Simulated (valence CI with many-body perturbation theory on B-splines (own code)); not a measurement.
## Th⁶⁷⁺: input, log and results

Calculated by configuration interaction combined with many-body perturbation theory (CI+MBPT): five valence electrons over a frozen Dirac-Fock core [Ar], a basis of 6 s, 6 p, 5 d, 5 f, 1 g functions for each j, with the one-electron correlation potential Σ1 (screened to all orders), the two-electron term Σ2, the three-electron term Σ3, Breit, model QED; selected single and double excitations, second order for the rest (own B-spline code, finite nucleus).

Command, and the settings that its task file holds:

```sh
python run_cv.py task.json out
```

```
atom Th  Z=90  mass_number=232  rms_radius_fm=5.7848
core [Ar]
valence 3d5
avg = 1
basis = S
breit = 1
cap = 6000
capref = 1200
cscale = 1
de = 0.0
dress = 0
eps = 2e-08
h = 0.27
hh = 1
l2 = 3
lcore = 6
maxit = 60
n2 = 5
natural = 1
nlev = 21
nno = [3, 3, 3, 3, 1]
nroot = 26
nsp = [3, 3, 2, 2, 0]
pt2 = 1
qed = 1
rpa = 1
s1 = 1
s2 = 1
s3 = 1
screen = 1
tol = 2e-05
```

It took 29 s on 1 thread of Arm Neoverse N1 (shared host).

Log. The first blocks belong to the next ion, which gives the ionisation energy. Fields: 2J, parity (1 odd), roots, reference size, generating configurations, candidates as configurations/state functions, variational space P, stored matrix elements, Davidson steps; e2 is the range of second-order energies in hartree. The first line gives the box (bohr), its intervals, the orbitals and the steps of their self-consistent field. Window is the range of levels sought, series limit the energy at which the first omitted orbital would enter, core excitation an estimate of the first excitation out of the core, left out the lowest levels not solved, and shifts from estimates the range by which levels moved from their first estimate, all in cm⁻¹.

```
rmax 1.7 intervals 54 orbitals 40 references ['3d5', '3d4 4s', '3d4 4p'] scf 3 t 1.0
2J=0 par=0 roots 2 ref 17 generators 3 cand 1145/2051 P 333/600 nnz 0 it 0
2J=0 par=0 roots 2 ref 17 generators 4 cand 825/1468 P 1038/1898 nnz 0 it 5
   second order: generators 4 cand 120/170 e2 -0.00000 -0.00000
reference levels 556, estimated 27, window 2630338 1/cm; series limit 41219892, core excitation 3287922
2J=5 par=0 roots 5 ref 81 generators 4 cand 1599/19031 P 114/1192 nnz 0 it 0
2J=5 par=0 roots 5 ref 81 generators 5 cand 1503/17920 P 451/5980 nnz 8.9e+06 it 7
   second order: generators 6 cand 1944/32148 e2 -0.00505 -0.00255
2J=7 par=0 roots 3 ref 72 generators 2 cand 1555/19313 P 90/1190 nnz 0 it 0
2J=7 par=0 roots 3 ref 72 generators 3 cand 1480/18195 P 385/5988 nnz 9.5e+06 it 5
   second order: generators 3 cand 1185/13397 e2 -0.00467 -0.00296
2J=11 par=0 roots 2 ref 35 generators 2 cand 1387/13026 P 113/1199 nnz 0 it 0
2J=11 par=0 roots 2 ref 35 generators 3 cand 1287/11862 P 532/5987 nnz 9.5e+06 it 5
   second order: generators 3 cand 868/7074 e2 -0.00175 -0.00127
2J=3 par=0 roots 3 ref 67 generators 3 cand 1605/15357 P 115/1198 nnz 0 it 0
2J=3 par=0 roots 3 ref 67 generators 3 cand 1506/14226 P 548/5998 nnz 8.7e+06 it 5
   second order: generators 4 cand 1851/28393 e2 -0.00302 -0.00171
2J=9 par=0 roots 2 ref 56 generators 3 cand 1497/16960 P 90/1179 nnz 0 it 0
2J=9 par=0 roots 2 ref 56 generators 3 cand 1422/15837 P 400/5999 nnz 9.7e+06 it 5
   second order: generators 3 cand 1112/11017 e2 -0.00314 -0.00275
2J=1 par=0 roots 2 ref 39 generators 3 cand 1543/8599 P 160/1200 nnz 0 it 0
2J=1 par=0 roots 2 ref 39 generators 3 cand 1399/7438 P 967/5999 nnz 8e+06 it 5
   second order: generators 3 cand 592/2639 e2 -0.00021 -0.00014
2J=13 par=0 roots 1 ref 18 generators 1 cand 1107/8679 P 106/1190 nnz 0 it 0
2J=13 par=0 roots 1 ref 18 generators 1 cand 1010/7507 P 701/5997 nnz 9.4e+06 it 5
   second order: generators 1 cand 415/2700 e2 -0.00016 -0.00016
left out: unestimated 4260241, estimated 2980887, shifts from estimates -1019 to 230
operators 1.6
```

The Davidson iterations converged.

No measured spectrum was set against this ion. As an estimate, large intervals hold to a few tenths of a per cent, small ones and those within an open d or f shell to about a per cent. Among the levels kept, up to 900 cm⁻¹ of a level comes from second order outside the variational space, and about a tenth of that is noise between levels of different J, which matters for small intervals. The list stops below the first excitations out of the core. Only levels of the ground parity were solved; by the run's estimate the other parity begins above the list, which can be wrong where configurations are misplaced.

```
Valence energy                            : -1529.475 hartree
Ionisation energy                         : 7814.7 eV (NIST: 7810 ± 40 eV (theoretical))
Reference configurations for the orbitals : 3d5, 3d4 4s, 3d4 4p
Radial orbitals                           : 40
Box radius                                : 1.685 bohr
Largest variational space                 : 5999
Lowest levels                             : (3d3/2^4 3d5/2) J=5/2 0.00, (3d3/2^3 3d5/2^2) J=5/2 [a] 163.61, (3d3/2^3 3d5/2^2) J=7/2 [a] 177.28, (3d3/2^3 3d5/2^2) J=11/2 177.73, (3d3/2^3 3d5/2^2) J=3/2 [a] 180.67, (3d3/2^3 3d5/2^2) J=9/2 186.24, (3d3/2^3 3d5/2^2) J=5/2 [b] 192.11, (3d3/2^3 3d5/2^2) J=7/2 [b] 197.24, (3d3/2^3 3d5/2^2) J=1/2 199.33, (3d3/2^3 3d5/2^2) J=3/2 [b] 222.90 eV
```

Levels are named by their leading jj configuration (3d3/2^4 stands for four electrons in 3d with j = 3/2), which in mixed levels can hold well under half, so a name can repeat and another be missing. Letters in brackets count levels of one name in rising energy.
